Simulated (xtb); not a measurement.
BiCl3 (SMILES [Cl][Bi]([Cl])[Cl]), singlet, geometry from GFN2-xTB (such geometries of metal compounds can be far from the true shape).

Input for xtb:
```
$ xtb coord --gfn 0 --json

# file coord
$coord
     -0.0080898797      -0.0012749415       0.9502261051  bi
     -3.4612687248      -1.8765399748      -1.5785470591  cl
      0.1234781254       3.9504558906      -1.5402096372  cl
      3.3772882754      -2.0676912336      -1.5205824881  cl
$end
```

Task: What is the computed partial charges in atom order (GFN0-xTB (xtb))?

Result: Bi1 0.31, Cl2 -0.10, Cl3 -0.10, Cl4 -0.10

Task: Give the HOMO-LUMO gap at the level GFN0-xTB.

Result: 7.12 eV

Task: Predict the total energy from GFN0-xTB.

Result: -15.5607 Eh
